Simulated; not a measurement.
Relaxation path of GeCl2(OH)2 (start shape: square pyramidal with the centre at the apex). Calculation: PBE0/def2-TZVP, restricted.

```xyz
7

Ge     0.1868     0.2929     0.7393
Cl     2.1219     0.2929    -0.1630
Cl     0.1868     2.2281    -0.1630
O     -1.4345     0.2929    -0.0167
H     -1.4345     0.2929    -0.9867
O      0.1868    -1.3284    -0.0167
H      0.1868    -2.0715     0.6068
```
Charge 0, spin multiplicity 1.

Energy above the end point at the optimiser's evaluations (trial steps that it rejected included):

(evaluation, kcal/mol): (1, 144.47); (2, 95.64); (4, 66.77); (5, 61.38); (6, 55.78); (8, 34.03); (9, 21.87); (11, 6.38); (12, 1.81); (13, 1.17); (15, 1.33); (16, 0.46); (17, 0.19); (19, 0.31); (20, 0.02); (22, 0.00); (23, 0.00); (24, 0.00); (26, 0.00); (27, 0.00)

Distances along the way (Å):

```csv
evaluation,Ge1–O6,Ge1–O4,Ge1–Cl3
1,1.79,1.79,2.14
6,1.81,1.81,2.23
11,1.79,1.79,2.16
16,1.76,1.76,2.12
21,1.75,1.75,2.12
27,1.75,1.75,2.12
```

Outcome: the intended bonds are there, in a shape that is tetrahedral; minimum (C2). Another start of this set ends 0.65 kcal/mol lower at this level (tetrahedral; that end against this one: another conformation, H–O–Ge–O torsions 153° against 69°; C2).
